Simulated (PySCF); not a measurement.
From a computed spectrum to the compound

A species of 5 atoms with charge 1 has these harmonic modes (PBE0, small Gaussian bases with core potentials, PySCF 2.14.0):

| cm⁻¹ | km/mol | symmetry |
| --- | --- | --- |
| 57 | 6.5 | a1 |
| 133 | 0.0 | a2 |
| 136 | 1.2 | b2 |
| 137 | 9.2 | b1 |
| 190 | 6.7 | a1 |
| 466 | 205.9 | b2 |
| 469 | 49.9 | a1 |
| 2054 | 1222.0 | b2 |
| 2085 | 372.4 | a1 |

(1) Which species is it, and in which structure?

Results:

(1) [Pm(NC)2]+ (singlet in the valence; each metal's 4f electrons, 4 of them, lie in its core potential, out of spins and levels):
```xyz
5

Pm    0.0000    0.0000   -0.4124
N     1.7763    0.0000    0.8189
C     2.7365    0.0000    1.5347
N    -1.7763    0.0000    0.8189
C    -2.7365    0.0000    1.5347
```
Ideal gas at 298.15 K and 1 bar: S = 368.4 J/(mol K), Cp = 84.5 J/(mol K), H − H(0 K) = 20.2 kJ/mol (rigid rotor, harmonic modes, spin degeneracy alone, that of the 4f electrons in the core included; the modes under 60 cm⁻¹ make these uncertain). An lcecp potential fixes the number of 4f electrons, so in runs with it no electron can move into or out of that shell.
 This is one of several that fit.

Time and hardware: the PySCF run behind this (5 atoms in its input) took 25 s of wall time on 2 threads of Arm Neoverse V2. The host was shared with other jobs, which can slow a run.
